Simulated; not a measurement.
Reactions of CH₄FNSi, SMILES `C=N[SiH2]F`.

Gas-phase electronic energies from the program, PBE0-D4/def2-TZVP geometries. CBS: MP2 limit from def2 TZ/QZ plus the TZ coupled-cluster correction, frozen cores. This one scheme is used for every species. Functionals use def2-TZVPP. def2 core potentials past Kr. For Br, Sn outer-core shells are correlated without core-valence functions, which leaves a few kJ/mol of doubt a bond. Scalar relativity is left out up to krypton. One conformer a species, not always the lowest. Close contacts that the SMILES don't draw, and that count in the energies: F···Al 2.07 Å in `C[CH]([AlH2])[SiH2]F`.

```tsv
reaction	PBE-D4 (eV)	CCSD(T)/CBS(def2) (eV)
`C=N[SiH2]F` + HBr → `C=N[SiH2]Br` + H–F	0.46	0.48
`C=N[SiH2]F` + `[NH2][Sn][Br]` → `C=N[SiH2]Br` + `[NH2][Sn][F]`	0.91	0.99
`C=N[SiH2]F` + CH₄ → `C=N[SiH2]C` + H–F	1.45	1.52
`C=N[SiH2]F` + `OBS` → `F[SiH2]OBS` + `C=N`	-0.47	-0.59
`C=N[SiH2]F` + `BC(=C)O` → `BC(=C)O[SiH2]F` + `C=N`	-0.36	-0.49
`C=N[SiH2]F` + `C#CCS` → `C#C[SiH2]F` + `C=NCS`	0.35	0.33
`C=N[SiH2]F` + `NBO` → `NBO[SiH2]F` + `C=N`	-0.53	-0.66
`C=N[SiH2]F` + `C[CH2][AlH2]` → `C[CH]([AlH2])[SiH2]F` + `C=N`	0.15	0.18
```

Largest T1 diagnostic: 0.017, for `[NH2][Sn][F]`.

Wall times of runs on species here (2 to 13 atoms): PBE-D4/def2-TZVPP single point (20 runs), 0.2 to 13 s each; PBE0-D4/def2-TZVP vibrational analysis (17 runs), 1.2 s to 6.5 min each. They ran on 2 to 4 threads of various AMD EPYC, Arm Neoverse and Intel Xeon processors (where recorded). Some hosts were shared, so the times are rough. The program was a development build.
